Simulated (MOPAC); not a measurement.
MOPAC input (PM7):

```
PM7 FORCE THERMO(298,298) PRECISE LET GEO-OK AUX(PRECISION=9) THREADS=1
Zn2

Zn    0.00000000 1    0.00000000 1   -1.68163032 1
Zn   -0.00000000 1   -0.00000000 1    1.68163032 1
```

From the output:

```
    Zn    2   0.110977   0.110977

          HEAT OF FORMATION =      59.710348 KCALS/MOLE

          ZERO POINT ENERGY       0.109 KCAL/MOL

           NORMAL COORDINATE ANALYSIS (Total motion = 1 Angstrom)

   Root No.       1

                 1 Sig

                  75.9

           1    0.5000
           2    0.0000
           3   -0.0000
           4   -0.5000
           5    0.0000
           6    0.0000

           MASS-WEIGHTED COORDINATE ANALYSIS (NORMAL COORDINATES)

   Root No.       1

                 1 Sig

                  75.9

           1    0.7071
           2    0.0000
           3   -0.0000
           4   -0.7071
           5    0.0000
           6    0.0000

          DESCRIPTION OF VIBRATIONS

 VIBRATION          1    1Sig        ATOM PAIR     ENERGY CONTRIBUTION    RADIAL
 FREQUENCY            75.91         Zn1 -- Zn2        +100.0% (100.0%)    100.0%
 TRANSITION DIPOLE   0.0000
 TRAVEL (Ang.)       0.1648
 REDUCED MASS       32.6900
 EFFECTIVE MASS     65.3800
 FORCE CONSTANT      0.1110

      SYMMETRY NUMBER FOR POINT-GROUP D*h =  2

          SYSTEM IS A GROUND STATE

 Zn2

          MOLECULE IS LINEAR

          THERE ARE  1 GENUINE VIBRATIONS IN THIS SYSTEM
          THIS THERMODYNAMICS CALCULATION IS LIMITED TO
          MOLECULES WHICH HAVE NO INTERNAL ROTATIONS

                    CALCULATED THERMODYNAMIC PROPERTIES
                                          *
   TEMP. (K)   PARTITION FUNCTION   H.O.F.    ENTHALPY  HEAT CAPACITY ENTROPY
                                   KCAL/MOL   CAL/MOLE    CAL/K/MOL  CAL/K/MOL

 298.00  VIB.     0.3259D+01                   490.2855     1.9651     3.9930
         ROT.     0.2272D+04                   592.1869     1.9872    17.3448
         INT.     0.7403D+04                  1082.4723     3.9523    21.3378
         TRA.     0.1446D+28                  1480.4672     4.9680    40.5152
         TOT.                       59.710    2562.9395     8.9203    61.8530

   *: NOTE: HEATS OF FORMATION ARE RELATIVE TO THE
            ELEMENTS IN THEIR STANDARD STATE AT 298K
              (=  Standard Enthalpy of Formation).

            Hvib:  Zero-point energy is not included.
                   frequencies of less than zero cm-1 are not included.
            Hrot = (3/2)RT
            Htra = (3/2)RT + pV = (5/2)RT

            Heat capacity is Cp, not Cv

          For more information, see: HTTP://OpenMOPAC.net/Manual/thermochemistry.html

           FORCE CONSTANT IN CARTESIAN COORDINATES (Millidynes/A)

    ATOM   CHEMICAL       X               Y               Z
   NUMBER   SYMBOL  FORCE CONSTANT  FORCE CONSTANT  FORCE CONSTANT

      1      Zn        0.110977        0.000180        0.000180
      2      Zn        0.110977        0.000180        0.000180

 **********************
 *                    *
 * JOB ENDED NORMALLY *
 *                    *
 **********************

 == MOPAC DONE ==
```
